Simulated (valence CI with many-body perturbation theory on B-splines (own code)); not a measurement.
Sg LXXIV: one-electron terms

Level of theory: configuration interaction combined with many-body perturbation theory (CI+MBPT): five valence electrons over a frozen Dirac-Fock core [Ar] 3d10, radial functions for each j: 9 s, 9 p, 8 d, 6 f, 3 g, 1 h, with the one-electron correlation potential Σ1 (screened to all orders), the two-electron term Σ2, the three-electron term Σ3, Breit, model QED; selected single and double excitations, second order for the rest (own B-spline code, finite nucleus).

The last digits are not significant, and no measured levels were compared; by estimate large intervals hold to a few tenths of a per cent, small ones and those within an open d or f shell to about a per cent. Among the levels kept, up to 560 cm⁻¹ of a level comes from second order outside the variational space, and about a tenth of that is noise between levels of different J, which matters for small intervals.

These are the spectroscopic orbitals of the CI (the correlating ones are not listed), shaped by the core and the other valence electrons. h is the expectation value of the core's Dirac-Fock operator, without the valence repulsion; Σ1 is computed up to l = 3 at one energy for each symmetry, that of its lowest orbital but kept below the first core excitation, so for empty shells it is not the orbital's own correlation shift; Breit and QED include the response of the core.

```csv
Orbital,h (hartree),Σ1 (cm⁻¹),Breit (cm⁻¹),QED (cm⁻¹),⟨r⟩ (bohr)
4s1/2,-255.92,-18781,70418,51792,0.2315
5s1/2,-153.8,-6804,31352,23986,0.3877
6s1/2,-102.55,-3311,16303,12868,0.5854
7s1/2,-73.221,-1890,9689,7715,0.8230
4p1/2,-248.91,-20951,109722,10774,0.2259
5p1/2,-150.36,-7643,49516,5007,0.3849
6p1/2,-100.63,-3764,25709,2716,0.5848
7p1/2,-72.048,-2162,15388,1638,0.8249
4p3/2,-222.57,-14759,49004,11313,0.2549
5p3/2,-137.79,-6036,23038,5441,0.4220
6p3/2,-93.67,-3126,14776,3023,0.6299
7p3/2,-67.794,-1847,9011,1853,0.8779
4d3/2,-212.79,-18385,45262,-1133,0.2410
5d3/2,-133.02,-7230,21516,-434,0.4124
6d3/2,-91.007,-3710,11923,-212,0.6240
4d5/2,-207.78,-16198,29324,1013,0.2483
5d5/2,-130.55,-6349,13375,590,0.4213
6d5/2,-89.602,-3260,7498,359,0.6346
4f5/2,-197.85,-17152,21918,-1580,0.2198
5f5/2,-126.05,-5630,9227,-744,0.3978
4f7/2,-196.24,-15489,10891,-480,0.2230
5f7/2,-125.17,-5130,4679,-194,0.4016
5g7/2,-122.65,,1312,-223,0.3602
5g9/2,-122.25,,292,36.0,0.3622
```

Among the shells of the start configuration 4s2 4p3, Σ1 is largest in size for 4p1/2, where it is 0.038 % of h.

Lowest root of each symmetry, sizes in configuration state functions:

```csv
J,Parity,Roots,Reference,Variational,Second order,Change by selected CI (cm⁻¹),Change by second order (cm⁻¹)
1/2,even,5,54,36205,272604,-21324,-11
3/2,even,8,91,39983,605372,-26220,-43
5/2,even,8,103,40000,845570,-27935,-99
7/2,even,4,88,39996,824379,-22006,-143
9/2,even,2,62,39980,692028,-21900,-73
1/2,odd,8,23,40000,416191,-25282,-34
3/2,odd,13,38,39997,832729,-23416,-78
5/2,odd,12,39,39996,981456,-19638,-343
7/2,odd,9,31,39999,1094718,-38642,-198
9/2,odd,5,16,39988,992921,-27567,-249
11/2,odd,1,5,25049,589016,-42706,-38
```

Timing: the run behind this took 3.1 min of wall time on one thread of Intel Xeon 6975P-C (Granite Rapids). The host was shared with other jobs, which can slow a run.
